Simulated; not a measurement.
A small benchmark: atomisation enthalpy at 298 K

10 molecules with two or more fluorines; the atomisation enthalpy at 298 K in kJ/mol, computed less measured. Shapes, held fixed at every level: PBE0-D4/def2-TZVP. Flexible molecules stand in one conformer, not always the lowest. Thermal terms are harmonic and unscaled (PBE0-D4/def2-TZVP); the spin-orbit lowering of the free atoms is taken from their spectra. Programs: an electronic-structure code. Measured values: Active Thermochemical Tables, CRC Handbook of Chemistry and Physics, NIST-JANAF tables.

Levels: A = r2SCAN-D4/def2-TZVPP; B = B2PLYP/def2-TZVPP; C = CCSD(T)/CBS estimate.

```tsv
molecule	from tabulated heats	A	B	C
NF3 (SMILES FN(F)F)	843	+30	-16	-3
PF3 (phosphorus trifluoride)	1513	-16	-32	-9
CClF3 (SMILES FC(F)(F)Cl)	1787	+26	-33	-5
CF4 (SMILES FC(F)(F)F)	1968	+20	-30	-3
SF6 (sulfur hexafluoride)	1974	+38	-76	+2
C2Cl2F4 (dichlorotetrafluoroethane)	2931	+32	-76	-22
C2Cl4F2 (SMILES FC(F)(Cl)C(Cl)(Cl)Cl)	2568	+84	-34	+38
C2H4F2 (1,2-difluoroethane)	2915	+2	-32	-4
Si(CH3)F3 (methyltrifluorosilane)	3292	+36	-2	+48
C2H3F3O (2,2,2-trifluoroethanol)	3463	+15	-50	-4
```

(1) Which level does best on this set, which worst, and which err to one side?

Answers

(1) 
```
               level                   kind  mean error  mean absolute error  worst case
r2SCAN-D4/def2-TZVPP               meta-GGA       +26.7                 29.9     C2Cl4F2
   B2PLYP/def2-TZVPP          double hybrid       -38.1                 38.1         SF6
CCSD(T)/CBS estimate  coupled cluster or CI        +3.8                 13.8   Si(CH3)F3
```

On this set CCSD(T)/CBS estimate has the smallest mean absolute error and B2PLYP/def2-TZVPP the largest. r2SCAN-D4/def2-TZVPP is too high in 9 of 10; B2PLYP/def2-TZVPP is too low in 10 of 10. The heats of C2H3F3O (2,2,2-trifluoroethanol) come from older tables and can be uncertain by 10 kJ/mol or more. Heats of the atoms come from ATcT where it has them. The levels differ in basis as well as in method. The tabulated values of C2Cl2F4, C2Cl4F2, Si(CH3)F3 are in doubt (older tables, estimates, or at odds with other calculations) and kept here. Over the 7 molecules whose values aren't doubted the mean absolute errors are A 21.0; B 38.4; C 4.3. The CBS estimate extrapolates MP2 from def2-TZVPP and def2-QZVPP and adds CCSD(T) − MP2 in the triple-zeta set, cores frozen. The set is small.

Timing: 50 timed runs behind this (inputs of 4 to 9 atoms) took 1.2 s to 2.2 min of wall time each (median 7.3 s), on 2 to 4 threads of various AMD EPYC, Arm Neoverse and Intel Xeon processors (where recorded), plus one NVIDIA H100 GPU for 8 of the runs. For example: r2SCAN-D4/def2-TZVPP single point (10 runs, 4 to 9 atoms), 1.2 to 8 s each on 2 to 4 threads, plus one NVIDIA H100 GPU for one of the runs; CCSD(T)/def2-QZVPP single point (4 atoms), 2.2 min on 4 threads. Launch command of the longest: `dft run in.yaml --threads 4 --pin off --events-out ev --progress --plain --max-ram 10444MiB`. This isn't a like-for-like benchmark. Some hosts and some GPUs were shared, so the times are rough. The program was a development build.
